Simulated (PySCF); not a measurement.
From one molecule to another.

First species: C6H11NOSi.
SMILES: `C[C@@H](O)[C@H]1[SiH2]C[C@H]1C#N`

Second species: C6H11NOSi.
SMILES: `C[C@@H](N(C(=O)[SiH3])C)C#C`

Levels: PBE0/pcSseg-1 for dipole moment, HOMO energy, LUMO energy and HOMO–LUMO gap; GFN2-xTB for rotational constant A and rotational constant C. Geometries: GFN2-xTB. Each structure is a single optimised conformer of the isolated species, non-relativistic unless stated. Electronic properties by PySCF.

Dipoles, sizes and rotational constants follow the conformer. The torsions of the flexible species, by atom-mapped SMILES:
- `[CH3:1][C@@H:2]([OH:3])[C@H:4]1[SiH2:5][CH2:6][C@H:7]1[C:8]#[N:9]`: C1–C2–C4–Si5 66°, H–O3–C2–C1 -64°
- `[CH:1]#[C:2][C@@H:3]([CH3:4])[N:5]([CH3:6])[C:7](=[O:8])[SiH3:9]`: C2–C3–N5–C6 -60°, C3–N5–C7–O8 -2°

```json
{"property": "dipole moment", "column X": "3.54 D", "column Y": "3.80 D"}
{"property": "HOMO energy", "column X": "-6.93 eV", "column Y": "-7.93 eV"}
{"property": "LUMO energy", "column X": "-0.16 eV", "column Y": "-0.24 eV"}
{"property": "HOMO–LUMO gap", "column X": "6.77 eV", "column Y": "7.69 eV"}
{"property": "rotational constant A", "column X": "2.431 GHz", "column Y": "1.603 GHz"}
{"property": "rotational constant C", "column X": "0.754 GHz", "column Y": "0.858 GHz"}
```

Problem. Which column belongs to which species?

Solution. Column X is the second species and column Y the first. The first has 20 atoms and 76 electrons, the second 20 and 76.

Problem. How does each property change from the first species to the second?

Solution. dipole moment -0.26 D; HOMO energy +1.00 eV; LUMO energy +0.08 eV; HOMO–LUMO gap -0.92 eV; rotational constant A +0.828 GHz; rotational constant C -0.104 GHz.

On the first: The dipole matches unit charges of opposite sign 0.79 Å apart (1 e·Å = 4.8032 D). A dipole of 3.80 D is allowed in C1, and pure rotational transitions are dipole-allowed.

On the second: In atomic units the dipole is 1.39 e·bohr (1 au = 2.5417 D).

Timing: of two timed runs behind this (PBE0/pcSseg-1 NMR shielding; inputs of 20 atoms), the shorter took 98 s of wall time and the longer 1.7 min, on one thread of Arm Neoverse N1. The hosts were shared with other jobs, which can slow a run.
